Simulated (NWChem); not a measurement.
|  | SMILES | formula | geometry optimised at |
|---|---|---|---|
| A | [CH]1=NC=[N][GeH2]1 | C2H4GeN2 | PBE0/def2-SVP |
| B | CC#[N]->[CuH] | C2H4CuN | PBE0/def2-SVP |
| C | [NH]=[Zr]([NH2])[NH2] | ZrN3H5 | PBE0/def2-SVP |
| D | [SiH3][Si][SiH3] | Si3H6, singlet | PBE0/def2-SVP |

Problem. Rank by dipole moment, lowest first, as NWChem gives it at LDA (Slater exchange, PW92)/def2-SVP; def2 core potentials past Kr. Flexible species stand in one conformer each, which need not be the lowest.

Solution. D (0.11 D), A (2.12 D), C (2.81 D), B (8.00 D)
